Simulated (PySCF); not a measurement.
Gas-phase equilibrium of 1 mol NH₃, 26 mol H₂ at 1000 K and 10.0 bar, among 8 species (NH, N₂, H, H₂, N₂H₂, N, NH₃, NH₂). Only gases are allowed; each row takes one source of thermochemistry for all species, and Cantera finds the minimum.

Method: PySCF energies plus ideal-gas RRHO corrections (1 bar). Table values come from the NASA 1993 polynomials. † marks an energy on the PBE0/def2-TZVP geometry and frequencies; other levels use their own. MP2 and CCSD(T) freeze the core. The species in the table below are closed-shell singlets. MP2 isn't extrapolated to the basis-set limit. CCSD(T) isn't extrapolated to the basis-set limit. The harmonic model lacks anharmonicity and excited electronic states, which grow with temperature; levels with a mode under 35 cm⁻¹ are left out.

Molecules larger than those listed are left out. Table species left out: N2H4.

Mole fractions:

| thermochemistry | x H₂ | x N₂ | x NH₃ |
|---|---|---|---|
| table | 0.98 | 0.017 | 0.00075 |
| CCSD(T)/def2-SVP† | 0.98 | 0.018 | 4.3e-5 |
| M06-2X/def2-TZVP† | 0.98 | 0.018 | 0.00036 |
| MP2/def2-SVP† | 0.98 | 0.018 | 4.0e-5 |
| PBE/def2-TZVP† | 0.98 | 0.017 | 0.0013 |
| PBE0/def2-TZVP | 0.98 | 0.015 | 0.0050 |
| ωB97M-V/def2-TZVP† | 0.98 | 0.018 | 0.00068 |
The most sensitive of these is NH₃: it spans a factor of 10^2.1 over these rows; at this temperature one factor of ten is RT ln 10 = 19 kJ/mol.
